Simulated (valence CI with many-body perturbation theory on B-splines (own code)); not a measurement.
**Forbidden lines of Rg⁹⁵⁺**

Calculated by relativistic CI+MBPT: six valence electrons over a frozen Dirac-Fock core [Ne], radial functions for each j: 9 s, 9 p, 8 d, 6 f, 3 g, 1 h, with the one-electron correlation potential Σ1, the two-electron term Σ2, the three-electron term Σ3, Breit, model QED; selected CI, second order for the rest, scaled by the run's own slope (own B-spline code, finite nucleus).

No measured spectrum was set against this ion. As an estimate, large intervals hold to a few tenths of a per cent, small ones and those within an open d or f shell to about a per cent. Among the levels kept, up to 1700 cm⁻¹ of a level comes from second order outside the variational space, and about a tenth of that is noise between levels of different J, which matters for small intervals. The start configuration was taken from a lighter ion of the sequence.

Lines 1 to 20 of 20 in falling wavelength, among levels below 271.47 Ry, chosen from the decays that carry over 1 % of a level's rate. Wavelengths and rates use the calculated energies. Electric multipoles are in the length gauge with retardation, E1 and E2 with the static RPA response of the core. M1 uses the relativistic operator with retardation. Weak lines are less certain than strong ones. Lines between different terms over intervals too small for the method are left out, as are lines whose strength nearly cancels.

Levels are named by their leading jj configuration (3d3/2^4 stands for four electrons in 3d with j = 3/2), which in mixed levels can hold well under half, so a name can repeat and another be missing. Letters in brackets count levels of one name in rising energy.

| λ vac (Å) | Upper | Lower | Type | A (s⁻¹) | Branch % |
| --- | --- | --- | --- | --- | --- |
| 13070 | (3s^2 3p1/2^2 3p3/2 3d3/2) J=0 | (3s^2 3p1/2^2 3p3/2 3d3/2) J=1 | M1 | 1.36e+01 | 95.1 |
| 739.7 | (3s^2 3p1/2^2 3p3/2 3d3/2) J=0 | (3s^2 3p1/2^2 3p3/2 3d3/2) J=2 | E2 | 6.74e-01 | 4.7 |
| 365.2 | (3s^2 3p1/2^2 3p3/2^2) J=0 | (3s^2 3p1/2^2 3p3/2^2) J=2 | E2 | 3.21e+01 | 100.0 |
| 24.45 | (3s^2 3p1/2^2 3p3/2 3d5/2) J=4 | (3s^2 3p1/2^2 3p3/2 3d3/2) J=3 | M1 | 7.32e+08 | 99.7 |
| 4.473 | (3s^2 3p1/2 3p3/2^2 3d3/2) J=2 [a] | (3s^2 3p1/2^2 3p3/2 3d3/2) J=1 | M1 | 2.62e+10 | 4.1 |
| 4.471 | (3s^2 3p1/2 3p3/2^2 3d3/2) J=2 [a] | (3s^2 3p1/2^2 3p3/2 3d3/2) J=3 | M1 | 2.24e+10 | 3.5 |
| 4.471 | (3s^2 3p1/2 3p3/2^3) J=1 | (3s^2 3p1/2^2 3p3/2^2) J=0 | M1 | 5.63e+10 | 22.4 |
| 4.469 | (3s^2 3p1/2 3p3/2^2 3d3/2) J=0 | (3s^2 3p1/2^2 3p3/2 3d3/2) J=1 | M1 | 1.69e+11 | 75.4 |
| 4.454 | (3s^2 3p1/2 3p3/2^2 3d3/2) J=3 [a] | (3s^2 3p1/2^2 3p3/2 3d3/2) J=3 | M1 | 1.01e+11 | 4.9 |
| 4.450 | (3s^2 3p1/2 3p3/2^3) J=2 | (3s^2 3p1/2^2 3p3/2^2) J=0 | E2 | 7.43e+09 | 3.0 |
| 4.448 | (3s^2 3p1/2 3p3/2^2 3d3/2) J=2 [a] | (3s^2 3p1/2^2 3p3/2 3d3/2) J=2 | M1 | 8.80e+10 | 13.6 |
| 4.444 | (3s^2 3p1/2 3p3/2^2 3d3/2) J=0 | (3s^2 3p1/2^2 3p3/2 3d3/2) J=2 | E2 | 7.53e+09 | 3.4 |
| 4.441 | (3s^2 3p1/2 3p3/2^2 3d3/2) J=4 | (3s^2 3p1/2^2 3p3/2 3d3/2) J=3 | M1 | 2.83e+10 | 48.5 |
| 4.441 | (3s^2 3p1/2 3p3/2^2 3d3/2) J=4 | (3s^2 3p1/2^2 3p3/2 3d3/2) J=3 | E2 | 1.90e+10 | 32.5 |
| 4.418 | (3s^2 3p1/2 3p3/2^2 3d3/2) J=4 | (3s^2 3p1/2^2 3p3/2 3d3/2) J=2 | E2 | 8.23e+09 | 14.1 |
| 4.417 | (3s^2 3p1/2 3p3/2^3) J=1 | (3s^2 3p1/2^2 3p3/2^2) J=2 | M1 | 1.45e+11 | 57.8 |
| 4.417 | (3s^2 3p1/2 3p3/2^3) J=1 | (3s^2 3p1/2^2 3p3/2^2) J=2 | E2 | 1.92e+10 | 7.7 |
| 4.397 | (3s^2 3p1/2 3p3/2^3) J=2 | (3s^2 3p1/2^2 3p3/2^2) J=2 | M1 | 8.70e+10 | 35.0 |
| 4.397 | (3s^2 3p1/2 3p3/2^3) J=2 | (3s^2 3p1/2^2 3p3/2^2) J=2 | E2 | 2.71e+10 | 10.9 |
| 4.397 | (3s^2 3p1/2 3p3/2^2 3d3/2) J=2 [b] | (3s^2 3p1/2^2 3p3/2 3d3/2) J=3 | M1 | 8.52e+10 | 1.2 |

The calculation behind this needed 6.8 min (wall time) on one thread of Intel Xeon at 2.3 GHz. The host was shared, so the time is rough.
